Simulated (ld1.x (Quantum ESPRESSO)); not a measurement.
u(r) = r·R(r): atom against pseudo-atom (einsteinium)

Columns: radius, all-electron u(r) and pseudo u(r) of the 7p shell (level -5.06 eV) of einsteinium in the configuration [Xe] 4f14 5d10 5f11 6s2 6p6 6d0 7s1 7p0; PBEsol, scalar-relativistic, PAW scheme, ld1.x (Quantum ESPRESSO) 7.5.

| r (bohr) | all-electron | pseudo |
| --- | --- | --- |
| 0.168 | 0.0275 | 0.0207 |
| 0.335 | 0.0147 | 0.0769 |
| 0.503 | -0.1327 | 0.1541 |
| 0.670 | -0.0732 | 0.2317 |
| 0.838 | 0.0645 | 0.2916 |
| 1.005 | 0.1727 | 0.3202 |
| 1.172 | 0.2239 | 0.3135 |
| 1.340 | 0.2247 | 0.2750 |
| 1.508 | 0.1892 | 0.2140 |
| 1.675 | 0.1319 | 0.1415 |
| 1.842 | 0.0629 | 0.0652 |
| 2.010 | -0.0108 | -0.0107 |
| 2.178 | -0.0842 | -0.0842 |
| 2.345 | -0.1536 | -0.1536 |
| 2.512 | -0.2177 | -0.2177 |
| 2.680 | -0.2759 | -0.2759 |
| 2.848 | -0.3273 | -0.3273 |
| 3.015 | -0.3715 | -0.3715 |
| 3.182 | -0.4090 | -0.4090 |
| 3.350 | -0.4403 | -0.4403 |
| 3.518 | -0.4653 | -0.4653 |
| 3.685 | -0.4845 | -0.4845 |
| 3.852 | -0.4983 | -0.4983 |
| 4.020 | -0.5074 | -0.5074 |
| 4.188 | -0.5120 | -0.5120 |
| 4.355 | -0.5126 | -0.5126 |

(1) How many radial nodes do the two functions have?

(2) At about which radius was the pseudo-wave matched?

(3) Is the pseudo-wave norm-conserving?

Answers

(1) The all-electron 7p function has n − l − 1 = 5 (the table is too coarse to show those close to the nucleus); the pseudo-wave has 1, since 1 lower shell of the same l stays in the valence.

(2) 2.25 bohr. The columns agree to 0.0005 from 2.01 bohr on; several derivatives are matched, so the curves merge somewhat inside the radius.

(3) No, it belongs to a PAW set: the norm inside the radius is not constrained, and the difference is carried by the augmentation charge.

The run behind this took 2.6 s on one thread (processor not recorded).
